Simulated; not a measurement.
C₁₂H₁₆Hf₆O₃₂ (started as a model of: Hf6O4(OH)4(O2CH)12). Charge 0, multiplicity 1. Geometry r2SCAN-D4/def2-SVP, basis def2-TZVP.

| run | HOMO (eV) | LUMO (eV) |
| --- | --- | --- |
| A | -6.44 | -2.39 |
| B | -6.76 | -2.15 |
| C | -7.32 | -1.76 |
| D | -7.92 | -1.34 |

In the def2 sets Hf takes a core potential; there is no spin–orbit coupling. Single mean-field runs in def2-TZVP are fitted with def2-universal-jkfit.

Problem. The runs used PBE, PBE0, r2SCAN, r2SCANh. Estimate which is which.

Solution. A PBE (0 % exact exchange); B r2SCAN (0 % exact exchange); C r2SCANh (10 % exact exchange); D PBE0 (25 % exact exchange). Exact exchange lowers occupied and raises empty levels; among semilocal functionals meta-GGAs tend to open the gap a little, and such runs are hard to tell apart. The gap grows from 4.04 eV (PBE) to 6.58 eV (PBE0).

Cost: 4 timed runs behind this (inputs of 66 atoms) took 13 to 23 s of wall time each, on one NVIDIA H100 GPU, with 11 threads of AMD EPYC 7R13. Of these: r2SCAN-D4/def2-TZVP single point, 18 s. The hosts were shared with other jobs. The program was a development build.
